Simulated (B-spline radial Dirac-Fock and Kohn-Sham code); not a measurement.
# Subshell photoionisation cross sections of Pa⁴⁺ against photon energy

System: Pa⁴⁺ in the configuration [Rn] 5f1.

Model: the independent-particle Dirac-Slater model, thresholds from Dirac-Fock. Program: a radial atomic solver. Values are in kb; a dash marks an energy below the computed threshold. Values for outer subshells far above threshold carry numerical ripple of a few per cent.

| hν (eV) | 3s | 3p1/2 | 4p3/2 | 5f5/2 | 5f7/2 |
| --- | --- | --- | --- | --- | --- |
| 100 | – | – | – | 268 | 327 |
| 400 | – | – | – | 13.1 | 17.8 |
| 600 | – | – | – | 9.70 | 12.7 |
| 1486.9 | – | – | 108 | 1.61 | 2.04 |
| 1650 | – | – | 94.3 | 1.23 | 1.54 |
| 1920 | – | – | 76.5 | 0.812 | 1.02 |
| 1970 | – | – | 73.8 | 0.756 | 0.947 |
| 2270 | – | – | 59.6 | 0.503 | 0.628 |
| 2860 | – | – | 41.0 | 0.249 | 0.308 |
| 6000 | 11.2 | 16.8 | 10.5 | 0.0202 | 0.0244 |
| 8047.8 | 7.32 | 10.9 | 5.72 | 0.00668 | 0.00798 |
| 16600 | 2.12 | 2.77 | 1.08 | 0.000360 | 0.000418 |
| 17300 | 1.96 | 2.53 | 0.973 | 0.000303 | 0.000351 |
| 59700 | 0.151 | 0.124 | 0.0338 | 1.26e-06 | 1.35e-06 |
| 80000 | 0.0777 | 0.0565 | 0.0142 | 3.33e-07 | 3.52e-07 |

At 80000 eV the multipoles beyond E1 give 6.6 % of 3s, 21.5 % of 3p1/2, 26.0 % of 4p3/2, 63.3 % of 5f5/2, 63.2 % of 5f7/2.
